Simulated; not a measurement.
All-electron atom: Pu54+ in [Kr] 4d4.

Method: non-relativistic Kohn-Sham, TPSS, spin-polarised, spherical densities, point nucleus; open shells are filled with parallel spins first (spin-orbit coupling, left out, can overturn this in heavy ions); meta-GGA in the generalised Kohn-Sham scheme; relativity is left out, which matters for an element this heavy; computed with a radial shooting solver on a logarithmic mesh with Libxc functionals.

Energy parts (hartree):
part                       energy
total                 -24829.4199
kinetic                24827.0962
electron-nucleus      -54210.8728
Hartree                 4887.1918
exchange-correlation    -332.8351

Orbitals (lengths in bohr, moments of r in powers of bohr; r(90%) holds 90 % of the orbital's charge):
orbital  occ.  eigenvalue (hartree)      <r>  r(90%)
1s down     1             -3967.497  0.01608  0.0286
1s up       1             -3967.497  0.01608  0.0286
2s up       1             -777.6178  0.06720   0.103
2s down     1             -777.3613  0.06719   0.103
2p up       3             -756.1967  0.05667  0.0913
2p down     3             -756.0059  0.05666  0.0913
3s up       1             -271.3623   0.1646   0.239
3s down     1             -271.2676   0.1645   0.239
3p up       3             -261.2667   0.1559   0.231
3p down     3             -261.1589   0.1558   0.231
3d up       5             -242.8268   0.1348   0.206
3d down     5             -242.6233   0.1348   0.206
4s up       1             -130.7351   0.3207   0.451
4s down     1             -130.1716   0.3212   0.452
4p up       3             -126.0628   0.3159   0.449
4p down     3             -125.4863   0.3164   0.449
4d up       4             -117.7805   0.3025   0.438
4d down     0             -117.1825   0.3029   0.439

The highest occupied level is 4d up at -3205.0 eV. The electron density at the nucleus is 6.006e+05 e/bohr^3. For comparison, the ionisation energy in NIST's Atomic Spectra Database is 3290 eV (theoretical). In exact Kohn-Sham theory the highest level is minus the ionisation energy; the functional's error, spin-orbit coupling or QED terms that a run lacks, the filling of open shells and the uncertainty of a tabulated value can all part the two. The density falls to 0.001 e/bohr^3 at r = 0.85 bohr. Summed over all electrons, <r^2> = 1.800 bohr^2, which gives a Langevin (diamagnetic) susceptibility term of -1.43 x 10^-6 cm^3/mol. The spin density at the nucleus is -7.29 e/bohr^3 (1s -0.13, 2s -11.66, 3s -10.03, 4s 14.52).

Timing: the run behind this took 0.12 s of wall time on one thread (processor not recorded).
